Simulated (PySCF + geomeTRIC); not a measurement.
A geometry relaxed with B3LYP-D3(BJ)/def2-TZVP in PySCF + geomeTRIC, charge 0, multiplicity 1:

```xyz
7

B     -1.0066     0.8122    -0.1928
H      1.7855     1.0205    -0.2051
H     -0.8296     1.9450    -0.4430
H     -1.1877    -1.7656     0.3751
Si     0.8189    -0.0737     0.0274
B     -1.1435    -0.6209     0.1204
H      1.5622    -1.3186     0.3169
```

Write the SMILES of this molecule.

`B1B[SiH2]1`
